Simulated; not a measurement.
Hg I, 80 electrons, occupied as [Hg].

Calculated with a radial shooting solver on a logarithmic mesh with Libxc functionals: scalar-relativistic Kohn-Sham, LB94 model potential, spin-polarised, spherical densities, finite nucleus; Fermi nuclear charge, rms radius 5.4648 fm.

Energy parts (hartree):
kinetic: 22067.4467
electron-nucleus: -48942.4957
Hartree: 7627.4376
(The LB94 potential has no energy functional, so no total or exchange-correlation energy is given.)

Orbitals (lengths in bohr, moments of r in powers of bohr):
orbital  occ.  eigenvalue (hartree)      <r>
1s          2             -3065.334  0.01657
2s          2             -544.1201  0.06982
2p          6             -469.6111  0.06316
3s          2             -129.5405   0.1804
3p          6             -107.9963   0.1818
3d         10             -85.24407   0.1647
4s          2             -28.61676   0.3997
4p          6             -21.58387   0.4259
4d         10             -13.20307   0.4490
5s          2              -4.59597   0.8955
4f         14              -3.90083   0.4799
5p          6              -2.67109    1.035
5d         10              -0.57161    1.480
6s          2              -0.44314    2.570
6p          0              -0.19503    3.751
7s          0              -0.09414    7.437
6d          0              -0.05097    9.388
5f          0              -0.02543    20.60

The highest occupied level is 6s at -12.058 eV. The density falls to 0.001 e/bohr^3 at r = 4.19 bohr. Summed over all electrons, <r^2> = 58.65 bohr^2, which gives a Langevin (diamagnetic) susceptibility term of -46.4 x 10^-6 cm^3/mol.

Time and hardware: the calculation behind this took 23 s of wall time on one thread (processor not recorded).
